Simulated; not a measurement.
Wavefunction ladder for CH$_{7}$BOSi$_{2}$, SMILES `B1C[SiH2][SiH2]O1`

```tsv
atom	x (Å)	y (Å)	z (Å)
B1	1.030	-1.014	-0.572
C2	-0.280	-1.289	0.273
Si3	-0.984	0.349	0.898
Si4	0.369	1.567	-0.573
O5	1.312	0.241	-1.011
H6	1.797	-1.886	-0.877
H7	-1.005	-1.738	-0.423
H8	-0.125	-2.040	1.052
H9	-0.653	0.596	2.328
H10	-2.453	0.494	0.718
H11	-0.277	2.112	-1.796
H12	1.269	2.608	-0.016
```

The species carries charge 0 and has multiplicity 1. The structure was optimised at the PBE0-D4/def2-TZVP level. Frozen core, restricted reference, the Gaussian-basis code of the program. CBS rows extrapolate triple and quadruple zeta; past MP2 they add the triple-zeta difference.

```csv
basis,HF (Eh),MP2 corr.
def2-TZVPP,-719.52745,-0.74233
def2-QZVPP,-719.55216,-0.79656
```

Question: Estimate the CCSD correlation energy and the (T) correction in each basis where they were run (hartree).

Answer: 
```tsv
basis	CCSD corr.	(T)
def2-TZVPP	-0.79628	-0.03163
CBS(def2)	-0.89069	as TZ
```

Wall-clock times of runs on this molecule (12 atoms): PBE0-D4/def2-TZVPP single point, 3 s; MP2/def2-QZVPP single point, 24 s; PBE0-D4/def2-TZVP relaxation, 28 s. They ran on 4 threads of Arm Neoverse V2. The hosts were shared, and the program was a development build.
